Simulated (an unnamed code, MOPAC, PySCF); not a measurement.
Series SiXY, Y = hydroxy, computed as singlets and as triplets. All species are isolated molecules in the gas phase. One relaxed conformer stands for each flexible species; it need not be the lowest. Strings in code marks are SMILES.

Quantity: adiabatic spin-state energy, in kcal/mol. Semi-empirical values (MOPAC) are differences of heats of formation.

Level 1: PBE-D3(BJ)/def2-TZVP // PBE0-D3(BJ)/def2-TZVP (PySCF)
Level 2: PBE/cc-pVTZ // PBE0-D3(BJ)/def2-TZVP (unnamed code)
Level 3: PBE/6-31G* // PBE0-D3(BJ)/def2-TZVP (PySCF)
Level 4: PM7 // PBE0-D3(BJ)/def2-TZVP (MOPAC)

| species | level 1 | level 2 | level 3 | level 4 |
|---|---|---|---|---|
| `[C-]#[N+][Si]O`: multiplicity 3 minus multiplicity 1 | 51.6 | 51.9 | 52.2 | ___ |
| `O[Si][SiH3]`: multiplicity 3 minus multiplicity 1 | 24.2 | 24.7 | ___ | -12.6 |
| `B[Si]O`: multiplicity 3 minus multiplicity 1 | 4.25 | ___ | 6.45 | -9.69 |

Problem. Some entries are withheld; supply them.

Solution. 
- `[C-]#[N+][Si]O`: multiplicity 3 minus multiplicity 1, level 4: -0.91
- `O[Si][SiH3]`: multiplicity 3 minus multiplicity 1, level 3: 25.8
- `B[Si]O`: multiplicity 3 minus multiplicity 1, level 2: 4.44
